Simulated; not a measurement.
Q: Coherent X-ray form factor from a spherical all-electron density. Calculated with a radial shooting solver on a logarithmic mesh with Libxc functionals: scalar-relativistic Kohn-Sham, PBE, spin-unpolarised, spherical densities, point nucleus.

| sin(theta)/lambda (1/angstrom) | f0 (electrons) |
|---|---|
| 0.05 | 71.779 |
| 0.1 | 71.125 |
| 0.15 | 70.061 |
| 0.2 | 68.627 |
| 0.25 | 66.874 |
| 0.3 | 64.858 |
| 0.4 | 60.291 |
| 0.5 | 55.408 |
| 0.6 | 50.600 |
| 0.8 | 42.111 |
| 1 | 35.449 |
| 1.25 | 29.078 |
| 1.5 | 24.144 |
| 2 | 17.581 |

The species is in the configuration that NIST lists as its ground one. Which atom or ion scatters so?

A: The uranium ion U20+, [Xe] 4f14 5d4. Extrapolating in s^2 from the first two rows gives f0(0) = 72.0, near the electron count 72; among species with that count, the fall with angle is slower the higher Z, and the table is that of Z = 92.

Timing: the calculation behind this needed 0.17 s of wall time on one thread (processor not recorded).
